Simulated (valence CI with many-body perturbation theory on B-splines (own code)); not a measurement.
**E1 line list for Fr LXXX**

Calculated by relativistic CI+MBPT: six valence electrons over a frozen Dirac-Fock core [He], a basis of 9 s, 9 p, 8 d, 6 f, 3 g, 1 h functions for each j, with the one-electron correlation potential Σ1, the two-electron term Σ2, the three-electron term Σ3, Breit, model QED; selected CI, second order for the rest, scaled by the run's own slope (own B-spline code, finite nucleus).

No measured spectrum was set against this ion. As an estimate, large intervals hold to a few tenths of a per cent, small ones and those within an open d or f shell to about a per cent. Among the levels kept, up to 1900 cm⁻¹ of a level comes from second order outside the variational space, and about a tenth of that is noise between levels of different J, which matters for small intervals.

Lines 51 to 100 of 229 in falling wavelength, among levels below 127190 × 10³ cm⁻¹, chosen from the strongest by gf and those to the six lowest levels. Wavelengths and rates use the calculated energies. Electric multipoles are in the length gauge with retardation, E1 and E2 with the static RPA response of the core. Weak lines are less certain than strong ones. Lines between different terms over intervals too small for the method are left out, as are lines whose strength nearly cancels. The highest levels of a list are the least certain.

Levels are named by their leading jj configuration (3d3/2^4 stands for four electrons in 3d with j = 3/2), which in mixed levels can hold well under half, so a name can repeat and another be missing. Letters in brackets count levels of one name in rising energy.

| λ vac (Å) | Upper | Lower | A (s⁻¹) | S (a.u.) with core polarisation | S without |
| --- | --- | --- | --- | --- | --- |
| 32.16 | (2s^2 2p1/2^2 2p3/2 3d5/2) J=3 | (2s^2 2p1/2^2 2p3/2 3p3/2) J=3 | 6.48e+10 | 7.45e-03 | 7.45e-03 |
| 31.72 | (2s 2p1/2^2 2p3/2^2 3p1/2) J=3 | (2s^2 2p1/2 2p3/2^2 3p1/2) J=2 [b] | 1.49e+10 | 1.65e-03 | 1.65e-03 |
| 31.70 | (2s 2p1/2^2 2p3/2^2 3p1/2) J=2 [a] | (2s^2 2p1/2 2p3/2^2 3p1/2) J=2 [b] | 1.12e+10 | 8.77e-04 | 8.79e-04 |
| 30.87 | (2s^2 2p1/2^2 2p3/2 3d5/2) J=1 | (2s^2 2p1/2^2 2p3/2 3p3/2) J=1 | 1.86e+11 | 8.11e-03 | 8.11e-03 |
| 28.62 | (2s 2p1/2^2 2p3/2^2 3s) J=3 | (2s^2 2p1/2 2p3/2^2 3s) J=3 | 2.51e+10 | 2.04e-03 | 2.04e-03 |
| 27.72 | (2s 2p1/2^2 2p3/2^2 3p1/2) J=1 [a] | (2s^2 2p1/2 2p3/2^2 3p1/2) J=0 | 2.56e+10 | 8.08e-04 | 8.09e-04 |
| 27.68 | (2s 2p1/2^2 2p3/2^2 3p1/2) J=3 | (2s^2 2p1/2 2p3/2^2 3p1/2) J=3 | 2.74e+10 | 2.01e-03 | 2.01e-03 |
| 27.67 | (2s 2p1/2^2 2p3/2^2 3p1/2) J=2 [a] | (2s^2 2p1/2 2p3/2^2 3p1/2) J=3 | 6.69e+09 | 3.50e-04 | 3.50e-04 |
| 27.14 | (2s 2p1/2^2 2p3/2^2 3s) J=3 | (2s^2 2p1/2 2p3/2^2 3s) J=2 [a] | 2.58e+10 | 1.78e-03 | 1.79e-03 |
| 26.94 | (2s 2p1/2^2 2p3/2^2 3s) J=2 [a] | (2s^2 2p1/2 2p3/2^2 3s) J=2 [b] | 2.18e+10 | 1.05e-03 | 1.05e-03 |
| 26.78 | (2s 2p1/2^2 2p3/2^2 3p1/2) J=3 | (2s^2 2p1/2 2p3/2^2 3p1/2) J=2 [a] | 2.29e+10 | 1.52e-03 | 1.52e-03 |
| 26.77 | (2s 2p1/2^2 2p3/2^2 3p1/2) J=2 [a] | (2s^2 2p1/2 2p3/2^2 3p1/2) J=2 [a] | 3.03e+10 | 1.44e-03 | 1.44e-03 |
| 26.33 | (2s 2p1/2^2 2p3/2^2 3p1/2) J=2 [a] | (2s^2 2p1/2 2p3/2^2 3p1/2) J=1 [a] | 4.80e+10 | 2.16e-03 | 2.16e-03 |
| 25.81 | (2s 2p1/2^2 2p3/2^2 3s) J=2 [a] | (2s^2 2p1/2 2p3/2^2 3s) J=1 [a] | 3.56e+10 | 1.51e-03 | 1.51e-03 |
| 25.02 | (2s 2p1/2^2 2p3/2^2 3s) J=2 [a] | (2s^2 2p1/2 2p3/2^2 3s) J=2 [a] | 1.63e+09 | 6.31e-05 | 6.31e-05 |
| 24.93 | (2s 2p1/2^2 2p3/2^2 3s) J=1 [a] | (2s^2 2p1/2 2p3/2^2 3s) J=1 [b] | 5.58e+10 | 1.28e-03 | 1.28e-03 |
| 24.76 | (2s 2p1/2^2 2p3/2^2 3s) J=1 [a] | (2s^2 2p1/2 2p3/2^2 3s) J=0 | 1.39e+10 | 3.14e-04 | 3.14e-04 |
| 24.26 | (2s 2p1/2^2 2p3/2^3) J=2 | (2s^2 2p1/2 2p3/2^3) J=2 | 5.88e+10 | 2.07e-03 | 2.08e-03 |
| 24.23 | (2s 2p1/2^2 2p3/2^2 3p1/2) J=1 [a] | (2s^2 2p1/2 2p3/2^2 3p1/2) J=1 [b] | 6.38e+10 | 1.34e-03 | 1.35e-03 |
| 24.16 | (2s 2p1/2^2 2p3/2^2 3p1/2) J=0 | (2s^2 2p1/2 2p3/2^2 3p1/2) J=1 [b] | 1.54e+11 | 1.07e-03 | 1.07e-03 |
| 23.60 | (2s 2p1/2^2 2p3/2^2 3p1/2) J=1 [b] | (2s^2 2p1/2 2p3/2^2 3p1/2) J=2 [b] | 4.88e+10 | 9.49e-04 | 9.51e-04 |
| 23.54 | (2s 2p1/2^2 2p3/2^2 3p1/2) J=2 [b] | (2s^2 2p1/2 2p3/2^2 3p1/2) J=2 [b] | 1.84e+10 | 5.93e-04 | 5.94e-04 |
| 23.44 | (2s 2p1/2^2 2p3/2^3) J=2 | (2s^2 2p1/2 2p3/2^3) J=1 | 6.71e+10 | 2.13e-03 | 2.14e-03 |
| 23.42 | (2s 2p1/2 2p3/2^4) J=1 | (2s^2 2p3/2^4) J=0 | 7.69e+10 | 1.46e-03 | 1.46e-03 |
| 22.74 | (2s 2p1/2^2 2p3/2^2 3s) J=0 | (2s^2 2p1/2 2p3/2^2 3s) J=1 [b] | 9.67e+10 | 5.61e-04 | 5.62e-04 |
| 21.73 | (2s 2p1/2^2 2p3/2^2 3s) J=1 [b] | (2s^2 2p1/2 2p3/2^2 3s) J=2 [b] | 7.43e+10 | 1.13e-03 | 1.13e-03 |
| 21.24 | (2s 2p1/2^2 2p3/2^2 3p1/2) J=2 [b] | (2s^2 2p1/2 2p3/2^2 3p1/2) J=3 | 1.31e+11 | 3.10e-03 | 3.10e-03 |
| 20.99 | (2s 2p1/2^2 2p3/2^2 3s) J=1 [b] | (2s^2 2p1/2 2p3/2^2 3s) J=1 [a] | 2.35e+10 | 3.21e-04 | 3.22e-04 |
| 20.96 | (2s 2p1/2^2 2p3/2^2 3s) J=2 [b] | (2s^2 2p1/2 2p3/2^2 3s) J=3 | 1.00e+11 | 2.27e-03 | 2.28e-03 |
| 20.75 | (2s 2p1/2^2 2p3/2^2 3p1/2) J=1 [b] | (2s^2 2p1/2 2p3/2^2 3p1/2) J=2 [a] | 5.76e+10 | 7.62e-04 | 7.63e-04 |
| 20.70 | (2s 2p1/2^2 2p3/2^2 3p1/2) J=2 [b] | (2s^2 2p1/2 2p3/2^2 3p1/2) J=2 [a] | 1.81e+10 | 3.96e-04 | 3.96e-04 |
| 20.49 | (2s 2p1/2^2 2p3/2^2 3p1/2) J=1 [b] | (2s^2 2p1/2 2p3/2^2 3p1/2) J=1 [a] | 2.72e+10 | 3.46e-04 | 3.46e-04 |
| 20.46 | (2s 2p1/2^2 2p3/2^2 3s) J=1 [b] | (2s^2 2p1/2 2p3/2^2 3s) J=2 [a] | 5.34e+09 | 6.78e-05 | 6.78e-05 |
| 20.15 | (2s 2p1/2^2 2p3/2^2 3s) J=2 [b] | (2s^2 2p1/2 2p3/2^2 3s) J=2 [a] | 2.31e+10 | 4.68e-04 | 4.68e-04 |
| 20.06 | (2s 2p1/2^2 2p3/2^3) J=1 | (2s^2 2p1/2 2p3/2^3) J=2 | 1.71e+11 | 2.04e-03 | 2.04e-03 |
| 19.94 | (2p1/2^2 2p3/2^4) J=0 | (2s 2p1/2 2p3/2^4) J=1 | 5.28e+11 | 2.07e-03 | 2.07e-03 |
| 19.50 | (2s 2p1/2^2 2p3/2^3) J=1 | (2s^2 2p1/2 2p3/2^3) J=1 | 4.18e+10 | 4.59e-04 | 4.60e-04 |
| 12.28 | (2s^2 2p1/2^2 2p3/2 3d3/2) J=2 | (2s^2 2p1/2^2 2p3/2 3p1/2) J=2 | 2.56e+12 | 1.17e-02 | 1.17e-02 |
| 12.27 | (2s^2 2p1/2^2 2p3/2 3d3/2) J=2 | (2s^2 2p1/2^2 2p3/2 3p1/2) J=1 | 2.62e+12 | 1.19e-02 | 1.19e-02 |
| 12.24 | (2s^2 2p1/2^2 2p3/2 3p3/2) J=1 | (2s^2 2p1/2^2 2p3/2 3s) J=1 | 6.18e+12 | 1.68e-02 | 1.68e-02 |
| 12.16 | (2s^2 2p1/2^2 2p3/2 3d3/2) J=3 | (2s^2 2p1/2^2 2p3/2 3p1/2) J=2 | 5.31e+12 | 3.30e-02 | 3.30e-02 |
| 12.12 | (2s^2 2p1/2^2 2p3/2 3p3/2) J=3 | (2s^2 2p1/2^2 2p3/2 3s) J=2 | 7.78e+12 | 4.79e-02 | 4.79e-02 |
| 12.11 | (2s^2 2p1/2^2 2p3/2 3p3/2) J=1 | (2s^2 2p1/2^2 2p3/2 3s) J=2 | 1.34e+12 | 3.52e-03 | 3.52e-03 |
| 12.10 | (2s^2 2p1/2^2 2p3/2 3d3/2) J=1 | (2s^2 2p1/2^2 2p3/2 3p1/2) J=2 | 9.47e+11 | 2.48e-03 | 2.48e-03 |
| 12.10 | (2s^2 2p1/2^2 2p3/2 3d3/2) J=1 | (2s^2 2p1/2^2 2p3/2 3p1/2) J=1 | 4.47e+12 | 1.17e-02 | 1.17e-02 |
| 12.01 | (2s^2 2p1/2^2 2p3/2 3d3/2) J=0 | (2s^2 2p1/2^2 2p3/2 3p1/2) J=1 | 5.54e+12 | 4.74e-03 | 4.74e-03 |
| 11.82 | (2s^2 2p1/2^2 2p3/2 3p3/2) J=2 | (2s^2 2p1/2^2 2p3/2 3s) J=1 | 4.33e+12 | 1.77e-02 | 1.77e-02 |
| 11.70 | (2s^2 2p1/2^2 2p3/2 3p3/2) J=2 | (2s^2 2p1/2^2 2p3/2 3s) J=2 | 4.29e+12 | 1.70e-02 | 1.70e-02 |
| 11.46 | (2s^2 2p1/2^2 2p3/2 3p3/2) J=0 | (2s^2 2p1/2^2 2p3/2 3s) J=1 | 9.46e+12 | 7.02e-03 | 7.02e-03 |
| 10.08 | (2s^2 2p1/2^2 2p3/2 3d5/2) J=2 | (2s^2 2p1/2^2 2p3/2 3p1/2) J=2 | 8.49e+09 | 2.15e-05 | 2.15e-05 |

The run behind this took 4.7 min (wall time) on one thread of Intel Xeon at 2.3 GHz. The host was shared with other jobs.
